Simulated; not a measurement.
Consider the ligand exchange at the Al–N bond: `[AlH2][NH]C#C[SiH3]` + `N=C[SeH]` → `[AlH2]/[N]=C\[SeH]` + `NC#C[SiH3]`.

Program: an electronic-structure code. Geometries: PBE0-D4/def2-TZVP. ΔE: electronic, gas phase. CCSD(T)/CBS is the MP2 limit (def2-TZVPP, def2-QZVPP) plus CCSD(T) − MP2 in def2-TZVPP, frozen cores. DFT in def2-TZVPP. For Se outer-core shells are correlated without core-valence functions, which leaves a few kJ/mol of doubt a bond. Scalar relativity is left out up to krypton. One conformer a species, not always the lowest.

```tsv
level	ΔE (kJ/mol)
B2PLYP	6.3
MP2/def2-SVP	9.2
MP2/def2-TZVPP	11.6
SCS-MP2/def2-TZVPP	13.2
```

(1) What does CCSD(T)/CBS give? (An estimate is asked.)

Largest T1 diagnostic among the species: 0.014.

Answers

(1) The calculation gave: +12.9 kJ/mol. The listed levels differ from it by -6.6, -3.7, -1.3, 0.3 kJ/mol.

Leaving LDA and LC-ωPBE aside and taking each functional with its dispersion term where it has one, the values, not all of them listed here, spread over 9.7 kJ/mol, from BLYP-D4 to ωB97X-V. From PBE to PBE0 (25 % exact exchange), in def2-TZVPP and without D4, ΔE moves by +3.6 kJ/mol.

CCSD(T)/CBS has its own doubt, a few kJ/mol and more with outer-core shells, so smaller differences from it don't rank the levels.

Wall times of runs on species here (6 to 11 atoms): BLYP-D4/def2-TZVPP single point (4 runs), 1.1 to 3.1 s each; PBE0-D4/def2-TZVP vibrational analysis (4 runs), 45 s to 3 min each. They ran on 2 to 4 threads of Arm Neoverse V1 or Arm Neoverse V2. The hosts were shared with other jobs. The program was a development build.
